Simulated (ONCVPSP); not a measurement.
**Building the ONCV potential for Pm (PBE, fully relativistic).**

```
Element                 : Pm (Z = 61)
Generator               : ONCVPSP 4.0.1
Type                    : optimised norm-conserving Vanderbilt (ONCV)
Functional              : PBE
Relativity              : fully relativistic
Frozen core             : [Kr] 4d10 4f4
Valence charge          : 11
Reference configuration : 5s2 5p6 5d1 6s2
Partial waves           : 5s+6s: rc 1.95 bohr, ncon 3, nbas 7, qcut 7.2 1/bohr, 2 projectors; 5p: rc 2.30 bohr, ncon 4, nbas 7, qcut 4.8 1/bohr, 2 projectors, debl 2.9 Ha; 5d: rc 3.95 bohr, ncon 4, nbas 9, qcut 3.1 1/bohr, 1 projector
Local potential         : polynomial inside 1.25 bohr (lpopt 5, dvloc0 1 Ha)
Core correction         : Teter function, fcfact 3.75, rcfact 1.35
```

Open shells are filled in proportion to 2j + 1.

All-electron outer shells of the reference configuration (PBE, scalar-relativistic, ld1.x):

```
shell  level (eV)  outermost node (bohr)  outermost maximum (bohr)
   5s      -45.21                   0.70                      1.27
   5p      -25.34                   0.75                      1.44
   4f       -7.48                      –                      0.62
   6s       -3.93                   1.70                      3.54
   5d       -2.84                   0.85                      2.04
```

**Question.** Does the generator finish with these settings?

**Answer.** No. ONCVPSP 4.0.1 stopped with "ERROR pspot: first pseudo wave function has node, program will stop": the optimised pseudo-wave of the first projector has a node, so the radial equation cannot be inverted for a potential. It happened in the s channel.

Run time: the ONCVPSP run behind this lasted 0.31 s of wall time on one thread (processor not recorded).
